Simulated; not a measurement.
All-electron atom: Au+ in [Kr] 4d10 4f14 5s2 5p4 5d10 6d2 (not the ground configuration). Calculated with a radial shooting solver on a logarithmic mesh with Libxc functionals: Dirac Kohn-Sham, SOGGA, spin-unpolarised, spherical densities, point nucleus; open shells fill j = l - 1/2 first.

Unscreened Slater integrals over Kohn-Sham orbitals (cm^-1). Large and small components are both included. Empty in this configuration: 6s1/2.

F0(6d3/2,6d3/2): 40066
F2(6d3/2,6d3/2): 21940
F0(6d3/2,5d5/2): 51068
F2(6d3/2,5d5/2): 9074.0
G2(6d3/2,5d5/2): 2241.8
G4(6d3/2,5d5/2): 1831.8
F0(6d3/2,5d3/2): 51169
F2(6d3/2,5d3/2): 8765.7
G0(6d3/2,5d3/2): 1802.9
G2(6d3/2,5d3/2): 2222.7
F0(6d3/2,5p3/2): 51891
F2(6d3/2,5p3/2): 6766.7
G1(6d3/2,5p3/2): 3097.0
G3(6d3/2,5p3/2): 2188.3
F0(6d3/2,6s1/2): 49150
G2(6d3/2,6s1/2): 7239.2
F0(5d5/2,5d5/2): 138800
F2(5d5/2,5d5/2): 72575
F4(5d5/2,5d5/2): 48328
F0(5d5/2,5d3/2): 140930
F2(5d5/2,5d3/2): 73643
G2(5d5/2,5d3/2): 73543
G4(5d5/2,5d3/2): 48997
F0(5d5/2,5p3/2): 155880
F2(5d5/2,5p3/2): 78504
G1(5d5/2,5p3/2): 95731
G3(5d5/2,5p3/2): 59441
F0(5d5/2,6s1/2): 100430
G2(5d5/2,6s1/2): 23794
F0(5d3/2,5d3/2): 143170
F2(5d3/2,5d3/2): 74889
F0(5d3/2,5p3/2): 159060
F2(5d3/2,5p3/2): 81105
G1(5d3/2,5p3/2): 100390
G3(5d3/2,5p3/2): 62346
F0(5d3/2,6s1/2): 101070
G2(5d3/2,6s1/2): 22022
F0(5p3/2,5p3/2): 182480
F2(5p3/2,5p3/2): 98431
F0(5p3/2,6s1/2): 105280
G1(5p3/2,6s1/2): 9317.6
F0(6s1/2,6s1/2): 85742

Timing: the run behind this took 0.2 s of wall time on one thread (processor not recorded).
